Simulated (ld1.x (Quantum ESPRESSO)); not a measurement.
**Scattering properties, TM potential for Po**

polonium (Po), norm-conserving Troullier–Martins (Kleinman–Bylander form), made with ld1.x (Quantum ESPRESSO) 7.5 (LDA (PZ), scalar-relativistic). Core [Xe] 4f14 5d10, reference 6s1 6p5. Waves: 6p (bound): rc 2.05 bohr; 6s (bound): rc 1.50 bohr. Local part: the s channel. Core correction: a·sin(br)/r model core inside 1.00 bohr.

The phase is arctan(r·u′/u) with u = r·R(r), unwrapped; energies in Ry, scanned from -3 to 5 Ry. A pole is an energy at which the radial function vanishes at the test radius. The pseudo phase is shifted by a multiple of π to meet the all-electron one at the reference energy, and phase errors are pseudo minus all-electron; the curves can meet again beyond the range given. Levels narrower than the energy grid can be missing from the lists of poles.

```tsv
channel	radius (bohr)	reference energy (Ry)	poles, all-electron	poles, pseudo	unbroken range about the reference energy with phases within 0.05 rad	phase error 1 Ry above the reference energy (rad)
s	2.25	-1.34	0.76	0.53, 3.85	below 1.2	-0.008
p	2.25	-0.47	3.11	2.84	below 4.9	-0.008
```

Phases in the p channel:

```
E (Ry)  all-electron  pseudo
 -3.00         1.238   1.232
 -2.52         1.187   1.182
 -2.04         1.112   1.107
 -1.56         0.987   0.982
 -1.08         0.748   0.744
 -0.60         0.234   0.234
 -0.12        -0.537  -0.539
  0.36        -1.026  -1.033
  0.84        -1.255  -1.264
  1.32        -1.377  -1.389
  1.80        -1.454  -1.467
  2.28        -1.506  -1.522
  2.76        -1.546  -1.565
  3.24        -1.579  -1.601
  3.72        -1.607  -1.634
  4.20        -1.634  -1.668
  4.68        -1.660  -1.704
```

The run behind this needed 1.6 s of wall time on one thread (processor not recorded).
